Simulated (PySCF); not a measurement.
## SMILES C#CC#Cc1ncncn1, C7H3N3

Geometry:
```tsv
atom	x (Å)	y (Å)	z (Å)
C1	4.495	-1.200	0.387
C2	3.334	-0.889	0.285
C3	2.031	-0.541	0.172
C4	0.864	-0.230	0.071
C5	-0.494	0.132	-0.044
N6	-1.371	-0.823	-0.368
C7	-2.621	-0.422	-0.462
N8	-3.052	0.815	-0.265
C9	-2.104	1.683	0.052
N10	-0.823	1.409	0.177
H11	5.504	-1.471	0.475
H12	-3.360	-1.170	-0.722
H13	-2.407	2.708	0.224
```

Computed, not measured: quadratic response PBE0/def2-SVPD first hyperpolarisability, Taylor convention, gas phase in PySCF. Geometry: GFN2-xTB.

Question: Give β for the processes computed.

Answer: In au, Taylor convention; the vector part is βᵢ = ⅓ Σⱼ (βᵢⱼⱼ + βⱼᵢⱼ + βⱼⱼᵢ); β∥ is 3/5 of the vector part along the dipole, the dipole points from − to +:
```
                   process  λ (nm)  β vector norm     β∥  β HRS  depolarisation ratio
           static β(0;0,0)       ∞          860.6  516.4  373.0                  4.34
second harmonic β(−2ω;ω,ω)    1064         1410.6  846.4  604.2                  4.52
         Pockels β(−ω;ω,0)    1064         1002.7  601.6      –                     –
```

Question: Which lowest excitations, dipole and polarisabilities go with it?

Answer: S1 3.68 eV (f = 0.000); S2 3.92 eV (f = 0.000); S3 4.09 eV (f = 0.004); dipole 1.05 D; isotropic α 113.4 au static, 115.9 au at 1064 nm, 125.0 au at 532 nm.

The PySCF run behind this (13 atoms in its input) took 43 s of wall time on one thread of Arm Neoverse V1, with a peak memory of 0.81 GiB. The host was shared, so the time is rough.
